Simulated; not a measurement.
Values are calculated unless marked as measured or tabulated.
Es28+, configuration [Xe] 4f14 5d3 (the NIST ground configuration). Code: a radial shooting solver on a logarithmic mesh with Libxc functionals. Model: scalar-relativistic Kohn-Sham, SCAN, spin-polarised, spherical densities, finite nucleus; open shells are filled with parallel spins first (spin-orbit coupling, left out, can overturn this in heavy ions); meta-GGA in the generalised Kohn-Sham scheme; Fermi nuclear charge, rms radius 5.85 fm (estimated from 0.836 A^(1/3) + 0.57 fm).

Unscreened Slater integrals over Kohn-Sham orbitals (cm^-1). They are taken over the spin-up orbitals.

F0(5d,5d): 298580
F2(5d,5d): 158660
F4(5d,5d): 110010
F0(5d,5p): 309840
F2(5d,5p): 164410
G1(5d,5p): 207180
G3(5d,5p): 132400
F0(5d,5s): 321680
G2(5d,5s): 150050
F0(5d,4f): 371640
F2(5d,4f): 113150
F4(5d,4f): 57589
G1(5d,4f): 32312
G3(5d,4f): 34954
G5(5d,4f): 29682
F0(5p,5p): 323160
F2(5p,5p): 174480
F0(5p,5s): 337340
G1(5p,5s): 222760
F0(5p,4f): 394810
F2(5p,4f): 129230
G2(5p,4f): 38719
G4(5p,4f): 36498
F0(5s,5s): 354770
F0(5s,4f): 425360
G3(5s,4f): 49111
F0(4f,4f): 653790
F2(4f,4f): 341970
F4(4f,4f): 222030
F6(4f,4f): 162070

Derived for the open shells (J is the average intra-shell exchange parameter used in DFT+U). 5d: Racah B = F2/49 - 5 F4/441 = 1991 cm^-1, C = 35 F4/441 = 8731 cm^-1, C/B = 4.39, F4/F2 = 0.693, J = (F2 + F4)/14 = 19190 cm^-1.

Time and hardware: the run behind this took 0.34 s on one thread (processor not recorded).
